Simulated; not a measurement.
All-electron atom: Rb V in [Ar] 3d10 4s2 4p3.

Method: non-relativistic Kohn-Sham, exchange-only PBE, spin-polarised, spherical densities, point nucleus; open shells are filled with parallel spins first (spin-orbit coupling, left out, can overturn this in heavy ions); relativity is left out, which matters for an element this heavy; computed with a radial shooting solver on a logarithmic mesh with Libxc functionals.

Energy parts (hartree):
total: -2933.58182
kinetic: 2933.58182
electron-nucleus: -6944.76207
Hartree: 1173.66883
exchange: -96.07040

Orbitals (lengths in bohr, moments of r in powers of bohr; r(90%) holds 90 % of the orbital's charge):
orbital	occ.	eigenvalue (hartree)	<r^2>	<1/r>	<r^4>	r(90%)
1s up	1	-543.7560	0.002282	36.49	0.00001322	0.0735
1s down	1	-543.7436	0.002282	36.49	0.00001322	0.0735
2s up	1	-73.27197	0.03908	8.133	0.002620	0.281
2s down	1	-73.26500	0.03907	8.133	0.002619	0.281
2p up	3	-66.71260	0.03005	8.117	0.001795	0.255
2p down	3	-66.70059	0.03005	8.117	0.001795	0.255
3s up	1	-12.40117	0.3123	2.728	0.1534	0.774
3s down	1	-12.38380	0.3117	2.729	0.1524	0.773
3p up	3	-10.03368	0.3197	2.623	0.1705	0.795
3p down	3	-10.01386	0.3186	2.625	0.1686	0.794
3d up	5	-5.76440	0.3336	2.398	0.2290	0.850
3d down	5	-5.74109	0.3297	2.404	0.2211	0.844
4s up	1	-2.84917	2.165	0.9631	6.942	2.01
4s down	1	-2.68081	2.178	0.9677	7.140	2.02
4p up	3	-2.23983	2.636	0.8661	10.55	2.23
4p down	0	-2.07318	2.709	0.8611	11.36	2.28

The highest occupied level is 4p up at -60.949 eV. The density falls to 0.001 e/bohr^3 at r = 3.05 bohr. Spin moment in Bohr magnetons: 3. Summed over all electrons, <r^2> = 18.37 bohr^2, which gives a Langevin (diamagnetic) susceptibility term of -14.5 x 10^-6 cm^3/mol. The electron density at the nucleus is 3.509e+04 e/bohr^3. The spin density at the nucleus is -1.0931 e/bohr^3 (1s -0.4430, 2s 0.1102, 3s 0.0155, 4s -0.7758). Virial ratio -V/T = 2.00000.

Time and hardware: the run behind this took 0.19 s (wall time) on one thread (processor not recorded).
